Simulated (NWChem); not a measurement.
|  | SMILES | formula | geometry optimised at |
|---|---|---|---|
| A | BrBN | BNH3Br | PBE0/def2-SVP |
| B | [SiH3][Be][CH3] | CH6BeSi | B3LYP/6-31G* (spherical d) |
| C | [Se](O)I | HSeOI | PBE0/def2-SVP |
| D | O[Te]I | HTeOI | PBE0/def2-SVP |

### Question
Rank by vertical ionisation energy (ΔSCF), lowest first, as NWChem gives it at B3LYP/def2-SVP; def2 core potentials past Kr. Flexible species stand in one conformer each, which need not be the lowest.

### Answer
D (8.34 eV), C (8.72 eV), B (9.89 eV), A (10.45 eV)
